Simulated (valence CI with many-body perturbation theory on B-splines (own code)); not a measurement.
## E1 transitions of Db98+

Calculated by valence CI with perturbative core correlation (CI+MBPT): five valence electrons over a frozen Dirac-Fock core [He], a basis of 11 s, 11 p, 10 d, 8 f, 5 g, 2 h functions for each j, with the one-electron correlation potential Σ1 (screened to all orders), the two-electron term Σ2, the three-electron term Σ3, Breit, model QED; selected single and double excitations, second order for the rest, scaled by the run's own slope (own B-spline code, finite nucleus).

No measured spectrum was set against this ion. As an estimate, large intervals hold to a few tenths of a per cent, small ones and those within an open d or f shell to about a per cent. Among the levels kept, up to 6500 cm⁻¹ of a level comes from second order outside the variational space, and about a tenth of that is noise between levels of different J, which matters for small intervals.

Lines 151 to 200 of 599 in falling wavelength, among levels below 2376.0 Ry, chosen from the strongest by gf and those to the six lowest levels. Wavelengths and rates use the calculated energies. Electric multipoles are in the length gauge, E1 and E2 with the static RPA response of the core. Weak lines are less certain than strong ones. Lines between different terms over intervals too small for the method are left out, as are lines whose strength nearly cancels. The highest levels of a list are the least certain.

Levels are named by their leading jj configuration (3d3/2^4 stands for four electrons in 3d with j = 3/2), which in mixed levels can hold well under half, so a name can repeat and another be missing. Letters in brackets count levels of one name in rising energy.

| λ vac (Å) | Upper | Lower | A (s⁻¹) | log gf | Branch % |
| --- | --- | --- | --- | --- | --- |
| 16.81 | (2s 2p1/2^2 2p3/2 3p3/2) J=3/2 [b] | (2s^2 2p1/2 2p3/2 3p3/2) J=3/2 [a] | 6.15e+10 | -1.98 | 0.0 |
| 16.74 | (2s 2p1/2^2 2p3/2 3p3/2) J=3/2 [b] | (2s^2 2p1/2 2p3/2 3p3/2) J=1/2 [a] | 3.82e+10 | -2.19 | 0.0 |
| 16.57 | (2s 2p1/2^2 2p3/2 3p3/2) J=1/2 [b] | (2s^2 2p1/2 2p3/2 3p3/2) J=3/2 [a] | 1.46e+11 | -1.92 | 0.0 |
| 16.50 | (2s 2p1/2^2 2p3/2 3p3/2) J=1/2 [b] | (2s^2 2p1/2 2p3/2 3p3/2) J=1/2 [a] | 8.79e+10 | -2.14 | 0.0 |
| 16.14 | (2s 2p1/2^2 2p3/2 3d5/2) J=3/2 [b] | (2s 2p1/2^2 2p3/2 3p3/2) J=1/2 [a] | 8.10e+10 | -1.90 | 0.0 |
| 16.03 | (2s 2p1/2^2 2p3/2 3d5/2) J=5/2 [b] | (2s 2p1/2^2 2p3/2 3p3/2) J=5/2 [a] | 3.44e+10 | -2.10 | 0.0 |
| 15.93 | (2s 2p1/2^2 2p3/2^2) J=3/2 | (2s^2 2p1/2 2p3/2^2) J=5/2 | 1.77e+11 | -1.57 | 0.0 |
| 15.67 | (2s 2p1/2^2 2p3/2^2) J=1/2 | (2s^2 2p1/2 2p3/2^2) J=3/2 | 1.69e+07 | -5.90 | 0.0 |
| 15.62 | (2s 2p1/2^2 2p3/2^2) J=3/2 | (2s^2 2p1/2 2p3/2^2) J=3/2 | 4.84e+10 | -2.15 | 0.0 |
| 15.35 | (2p1/2^2 2p3/2^3) J=3/2 | (2s 2p1/2 2p3/2^3) J=5/2 | 2.95e+11 | -1.38 | 0.0 |
| 15.33 | (2s 2p1/2^2 2p3/2 3d5/2) J=3/2 [b] | (2s 2p1/2^2 2p3/2 3p3/2) J=3/2 [a] | 4.59e+10 | -2.19 | 0.0 |
| 14.63 | (2p1/2^2 2p3/2^3) J=3/2 | (2s 2p1/2 2p3/2^3) J=3/2 [a] | 6.59e+10 | -2.07 | 0.0 |
| 13.25 | (2s^2 2p1/2^2 4d3/2) J=3/2 | (2s 2p1/2^2 2p3/2 3s) J=1/2 | 2.91e+11 | -1.51 | 0.0 |
| 12.30 | (2s^2 2p1/2^2 4d3/2) J=3/2 | (2s^2 2p1/2^2 4p1/2) J=1/2 | 1.34e+13 | 0.09 | 1.5 |
| 12.07 | (2s^2 2p1/2^2 4p3/2) J=3/2 | (2s^2 2p1/2^2 4s) J=1/2 | 1.64e+13 | 0.16 | 8.7 |
| 8.653 | (2s^2 2p1/2^2 6p1/2) J=1/2 | (2s^2 2p1/2^2 5d3/2) J=3/2 | 3.12e+13 | -0.15 | 10.0 |
| 8.631 | (2s^2 2p1/2^2 6s) J=1/2 | (2s^2 2p1/2^2 5p3/2) J=3/2 | 4.93e+13 | 0.04 | 12.7 |
| 7.781 | (2s^2 2p1/2^2 6p3/2) J=3/2 | (2s^2 2p1/2^2 5d5/2) J=5/2 | 1.39e+13 | -0.30 | 11.8 |
| 7.770 | (2s^2 2p1/2^2 6d3/2) J=3/2 | (2s^2 2p1/2^2 5f5/2) J=5/2 | 6.51e+12 | -0.63 | 1.8 |
| 7.697 | (2s^2 2p1/2^2 6d5/2) J=5/2 | (2s^2 2p1/2^2 5f7/2) J=7/2 | 4.85e+12 | -0.59 | 0.6 |
| 7.672 | (2s^2 2p1/2^2 6f5/2) J=5/2 | (2s^2 2p1/2^2 5g7/2) J=7/2 | 1.48e+12 | -1.11 | 0.3 |
| 7.672 | (2s^2 2p1/2^2 6f7/2) J=7/2 | (2s^2 2p1/2^2 5g9/2) J=9/2 | 1.28e+12 | -1.04 | 0.3 |
| 7.590 | (2s^2 2p1/2^2 6h9/2) J=9/2 | (2s^2 2p1/2^2 5g9/2) J=9/2 | 3.46e+12 | -0.53 | 2.1 |
| 7.539 | (2s^2 2p1/2^2 6h11/2) J=11/2 | (2s^2 2p1/2^2 5g9/2) J=9/2 | 1.58e+14 | 1.21 | 98.1 |
| 7.530 | (2s^2 2p1/2^2 6g7/2) J=7/2 | (2s^2 2p1/2^2 5f7/2) J=7/2 | 3.81e+12 | -0.59 | 1.5 |
| 7.469 | (2s^2 2p1/2^2 6d5/2) J=5/2 | (2s^2 2p1/2^2 5f5/2) J=5/2 | 1.98e+11 | -2.00 | 0.0 |
| 7.459 | (2s^2 2p1/2^2 6h9/2) J=9/2 | (2s^2 2p1/2^2 5g7/2) J=7/2 | 1.57e+14 | 1.12 | 95.9 |
| 7.455 | (2s^2 2p1/2^2 6g9/2) J=9/2 | (2s^2 2p1/2^2 5f7/2) J=7/2 | 1.06e+14 | 0.95 | 43.2 |
| 7.391 | (2s^2 2p1/2^2 6f5/2) J=5/2 | (2s^2 2p1/2^2 5d5/2) J=5/2 | 4.78e+12 | -0.63 | 1.1 |
| 7.312 | (2s^2 2p1/2^2 6g7/2) J=7/2 | (2s^2 2p1/2^2 5f5/2) J=5/2 | 1.04e+14 | 0.82 | 41.0 |
| 7.272 | (2s^2 2p1/2^2 6p3/2) J=3/2 | (2s^2 2p1/2^2 5d3/2) J=3/2 | 1.11e+12 | -1.45 | 0.9 |
| 7.267 | (2s^2 2p1/2^2 6f7/2) J=7/2 | (2s^2 2p1/2^2 5d5/2) J=5/2 | 6.83e+13 | 0.64 | 15.7 |
| 7.117 | (2s^2 2p1/2^2 6d3/2) J=3/2 | (2s^2 2p1/2^2 5p3/2) J=3/2 | 7.76e+12 | -0.63 | 2.1 |
| 6.931 | (2s^2 2p1/2^2 6f5/2) J=5/2 | (2s^2 2p1/2^2 5d3/2) J=3/2 | 6.23e+13 | 0.43 | 13.9 |
| 6.864 | (2s^2 2p1/2^2 6d5/2) J=5/2 | (2s^2 2p1/2^2 5p3/2) J=3/2 | 3.79e+13 | 0.21 | 4.4 |
| 6.477 | (2s^2 2p1/2^2 6s) J=1/2 | (2s^2 2p1/2^2 5p1/2) J=1/2 | 1.25e+13 | -0.80 | 3.2 |
| 6.392 | (2s^2 2p1/2 2p3/2 3d3/2) J=5/2 [b] | (2s 2p1/2^2 2p3/2 3s) J=3/2 [b] | 1.70e+11 | -2.20 | 0.0 |
| 6.294 | (2s^2 2p1/2^2 6p1/2) J=1/2 | (2s^2 2p1/2^2 5s) J=1/2 | 3.04e+13 | -0.44 | 9.7 |
| 5.585 | (2s^2 2p1/2^2 6d3/2) J=3/2 | (2s^2 2p1/2^2 5p1/2) J=1/2 | 1.39e+13 | -0.58 | 3.8 |
| 5.530 | (2s^2 2p1/2^2 6p3/2) J=3/2 | (2s^2 2p1/2^2 5s) J=1/2 | 4.82e+12 | -1.05 | 4.1 |
| 5.354 | (2s 2p1/2^2 2p3/2 3p3/2) J=3/2 [a] | (2s 2p1/2^2 2p3/2 3s) J=3/2 [b] | 6.80e+11 | -1.93 | 0.1 |
| 5.309 | (2s 2p1/2^2 2p3/2 3p3/2) J=3/2 [a] | (2s 2p1/2^2 2p3/2 3s) J=1/2 | 6.99e+11 | -1.93 | 0.1 |
| 5.289 | (2s 2p1/2^2 2p3/2 3p3/2) J=5/2 [a] | (2s 2p1/2^2 2p3/2 3s) J=3/2 [b] | 3.29e+12 | -1.08 | 0.4 |
| 5.262 | (2s 2p1/2^2 2p3/2 3p3/2) J=1/2 [a] | (2s 2p1/2^2 2p3/2 3s) J=3/2 [b] | 6.41e+12 | -1.27 | 0.4 |
| 5.262 | (2s^2 2p1/2 2p3/2 3d3/2) J=3/2 [a] | (2s^2 2p1/2 2p3/2 3p1/2) J=3/2 [b] | 3.45e+12 | -1.24 | 0.1 |
| 5.230 | (2s^2 2p1/2 2p3/2 3d3/2) J=1/2 [a] | (2s^2 2p1/2 2p3/2 3p1/2) J=3/2 [b] | 1.54e+12 | -1.90 | 0.1 |
| 5.219 | (2s 2p1/2^2 2p3/2 3p3/2) J=1/2 [a] | (2s 2p1/2^2 2p3/2 3s) J=1/2 | 4.99e+12 | -1.39 | 0.3 |
| 5.195 | (2s^2 2p1/2 2p3/2 3d3/2) J=5/2 [b] | (2s^2 2p1/2 2p3/2 3p1/2) J=3/2 [b] | 2.65e+13 | -0.19 | 0.3 |
| 5.182 | (2s^2 2p1/2 2p3/2 3d3/2) J=3/2 [b] | (2s^2 2p1/2 2p3/2 3p1/2) J=3/2 [b] | 2.52e+13 | -0.39 | 0.3 |
| 5.145 | (2s^2 2p1/2 2p3/2 3d5/2) J=3/2 [a] | (2s 2p1/2^2 2p3/2 3s) J=3/2 [b] | 7.06e+11 | -1.95 | 0.0 |

**Question.** How does gf follow from A for the line at 7.590 Å?

**Answer.** gf = 1.4992 × (2J+1)_upper × A / σ², with σ = 13175703 cm⁻¹ and 2J+1 = 10: gf = 0.299.

Run time: a run of the calculation behind this needed 1.9 min on one thread of Arm Neoverse V1. The host was shared with other jobs, which can slow a run.
